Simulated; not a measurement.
One composition, many first guesses: F2H6Si3, drawn as F[SiH2][Si@@H](F)[SiH3]. Multiplicity 1 throughout.

Atoms are numbered as in this geometry, which each start damages in one way:

```xyz
11

F      1.7527    -1.1214     1.5840
Si     1.8133     0.0494     0.3722
Si     0.0126    -0.1421    -0.9329
F     -0.0150    -1.6760    -1.6324
Si    -1.8206     0.1439     0.3082
H      1.8305     1.3868     0.9829
H      3.0267    -0.1409    -0.4361
H      0.0578     0.8809    -1.9879
H     -1.8559    -0.8785     1.3643
H     -3.0130     0.0175    -0.5426
H     -1.7890     1.4804     0.9203
```
Charge 0, spin multiplicity 1.

Level of theory: B3LYP (VWN5)/def2-TZVP, restricted.

```tsv
	start	first stationary point	final structure	point group	ΔE (kcal/mol)
A	all coordinates scaled by 0.85	minimum	same bonds	C1	0.0
B	positions of F1 and Si5 exchanged	very flat minimum	complex of FH5Si3 + FH (closest contact F···H 1.8 Å), F.F[SiH2][SiH2][SiH]	C1	74.2
C	positions of Si2 and F4 exchanged	very flat minimum	complex of H4Si3 + FH + FH (closest contact F···H 1.7 Å)	C1	124.2
D	bond Si3-F4 stretched by 0.9 A	minimum	same bonds	C1	0.0
E	all coordinates scaled by 1.20	minimum	same bonds	C1	0.0
```

ΔE is the electronic energy of the final structure above the lowest one found. Bonds are judged by distance (1.2 times the sum of covalent radii, 1.32 for bridging hydrogen, 1.5 where pieces are held stiffly; atoms across a flat four-ring of two O, N, S or halogen bridges, and doubly bridged s-block atoms, are not joined). An optimiser finds the nearest stationary point, so a lower structure may exist.
B, C: Distances between the pieces and their soft modes are only loosely converged.
